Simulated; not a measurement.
Rg, 111 electrons, occupied as [Rn] 5f14 6d(3/2: 4, 5/2: 5) 7s1 7p(1/2: 1, 3/2: 0) (a chosen configuration; the ground configuration is not known).

All-electron calculation, Dirac Kohn-Sham, BLYP, spin-unpolarised, spherical densities, finite nucleus; Fermi nuclear charge, rms radius 6.05 fm (estimated from 0.836 A^(1/3) + 0.57 fm). Program: a radial shooting solver on a logarithmic mesh with Libxc functionals.

Energy parts (hartree):
| part | energy |
|---|---|
| total | -46199.0224 |
| kinetic | 65263.0778 |
| electron-nucleus | -127307.1808 |
| Hartree | 16537.0565 |
| exchange-correlation | -691.9760 |

Orbitals (lengths in bohr, moments of r in powers of bohr; r(90%) holds 90 % of the orbital's charge):
orbital,occ.,eigenvalue (hartree),<r^4>,r(90%),<r>
1s1/2,2,-6862.112,6.626e-08,0.0190,0.009997
2s1/2,2,-1387.680,7.992e-06,0.0662,0.04099
2p1/2,2,-1352.434,4.172e-06,0.0559,0.03187
2p3/2,4,-973.8789,0.00001222,0.0735,0.04508
3s1/2,2,-370.5370,0.0002878,0.162,0.1085
3p1/2,2,-353.0743,0.0002319,0.154,0.1003
3p3/2,4,-261.7833,0.0005027,0.186,0.1239
3d3/2,4,-234.1174,0.0003029,0.165,0.1056
3d5/2,6,-218.3312,0.0003688,0.173,0.1120
4s1/2,2,-105.0287,0.005421,0.334,0.2330
4p1/2,2,-96.46278,0.005220,0.332,0.2284
4p3/2,4,-70.56793,0.01016,0.391,0.2715
4d3/2,4,-57.16040,0.009655,0.388,0.2630
4d5/2,6,-52.93584,0.01134,0.404,0.2746
4f5/2,6,-35.32694,0.009367,0.387,0.2540
4f7/2,8,-34.08939,0.01009,0.394,0.2593
5s1/2,2,-26.81342,0.07941,0.651,0.4621
5p1/2,2,-22.99939,0.08688,0.666,0.4698
5p3/2,4,-15.64833,0.1687,0.786,0.5552
5d3/2,4,-10.07451,0.2265,0.849,0.5888
5d5/2,6,-9.02824,0.2691,0.886,0.6147
5f5/2,6,-2.50015,0.6302,1.09,0.7232
5f7/2,8,-2.28600,0.6997,1.12,0.7410
6s1/2,2,-4.68122,1.446,1.34,0.9538
6p1/2,2,-3.33313,1.967,1.45,1.022
6p3/2,4,-1.85815,4.704,1.81,1.262
6d3/2,4,-0.37222,21.61,2.62,1.721
6d5/2,5,-0.26664,33.15,2.90,1.882
7s1/2,1,-0.35542,82.30,3.70,2.516
7p1/2,1,-0.12015,319.9,5.18,3.361
7p3/2,0,-0.04150,1878,8.03,5.067

The highest occupied level is 7p1/2 at -3.269 eV. Summed over all electrons, <r^2> = 84.75 bohr^2, which gives a Langevin (diamagnetic) susceptibility term of -67.1 x 10^-6 cm^3/mol. The electron density at the nucleus is 3.2e+07 e/bohr^3.

Time and hardware: the calculation behind this took 0.33 s on one thread (processor not recorded).
